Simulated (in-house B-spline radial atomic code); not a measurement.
Atomic self-consistent-field run: Dy III (Dy2+). Level of theory: Dirac-Kohn-Sham PBE0, spherical fractional occupations, Fermi nucleus of rms radius 5.2218 fm; calculated with an all-electron radial atomic-structure program (B-spline basis).

Command:
```bash
python run_scf.py task.json out
```
Settings (nuclear radius in fm, mass in u):
```
Z                66
configuration    [Xe] 4f10
hamiltonian      dirac
method           pbe0
spin_polarised   False
nucleus          fermi
rms_radius       5.2218
atomic_mass      163.92918
speed_of_light   137.035999084
```

Output (hartree, bohr):
```
 radial grid: 78 intervals, B-splines of order 8, outer radius 53.7037 bohr

 iter        energy (Eh)    residual
    1      -12113.854371    7.91e-01
    2      -12123.045150    1.38e+00
    3      -12164.062191    2.74e-01
    4      -12165.379596    1.02e-01
    5      -12165.547266    7.52e-02
    6      -12165.581897    3.12e-02
    7      -12165.632429    5.21e-03
    8      -12165.632972    9.48e-04
    9      -12165.633007    6.30e-05
   10      -12165.633007    3.07e-06
   11      -12165.633007    9.35e-08

 total energy                    -12165.63301
 kinetic                           13341.0742
 electron-nucleus                 -29963.0824
 Hartree                            4719.6616
 exact exchange                      -64.2496
 exchange-correlation               -199.0368

 first-order corrections (not in the total)
   Gaunt                            12.9071
   retardation                      -1.3608
   frequency dependence             -0.1830
   self-energy                       9.1045
   Uehling                          -1.5144
   Wichmann-Kroll                    0.0503
   recoil                            0.0260

 orbital      occ     eigenvalue          <r>       <r^2>       <1/r>       r_max    small
 1s1/2      2.000     -1974.7263    0.0211176 0.000609448     74.5536     0.01337  6.07e-02
 2s1/2      2.000      -330.2937    0.0892047  0.00945809     17.8641     0.07619  1.35e-02
 2p1/2      2.000      -313.9791    0.0743978  0.00685048     17.8307     0.05742  1.35e-02
 2p3/2      4.000      -284.5528    0.0814444  0.00807539      15.616     0.06343  1.25e-02
 3s1/2      2.000       -74.4370     0.233901   0.0626594     6.53102      0.2155  4.32e-03
 3p1/2      2.000       -67.3173     0.223676   0.0582152     6.44339       0.203  4.26e-03
 3p3/2      4.000       -61.1761     0.236975   0.0651333     5.88125      0.2156  3.96e-03
 3d3/2      4.000       -48.9771     0.209573   0.0516736     5.75828      0.1709  3.84e-03
 3d5/2      6.000       -47.6400      0.21371   0.0535991     5.61957      0.1744  3.75e-03
 4s1/2      2.000       -15.3934      0.52988      0.3171     2.72308      0.4944  1.37e-03
 4p1/2      2.000       -12.5683     0.540623    0.332792     2.61442      0.4978  1.29e-03
 4p3/2      4.000       -11.1922     0.570688    0.370621     2.42452      0.5244  1.19e-03
 4d3/2      4.000        -6.5302     0.603789    0.423458     2.20163        0.53  1.01e-03
 4d5/2      6.000        -6.2795     0.614651     0.43872     2.15389      0.5388  9.83e-04
 5s1/2      2.000        -2.4318      1.30545     1.91862     1.01768       1.162  2.75e-04
 5p1/2      2.000        -1.6453      1.46574     2.43977    0.896198       1.269  2.17e-04
 5p3/2      4.000        -1.4677      1.56544     2.78335    0.829767       1.351  1.91e-04
 4f5/2      4.286        -0.6861     0.855197    0.987735     1.57092      0.5387  5.71e-04
 4f7/2      5.714        -0.6529     0.873156      1.0361     1.54585      0.5442  5.56e-04
```


For the Dirac Hamiltonian the kinetic term is c α·p + (β - 1)c².

Caution: exact exchange at fractional occupations of open shells leaves self-interaction of up to several eV.

The run behind this took 2.2 s on one thread (processor not recorded).
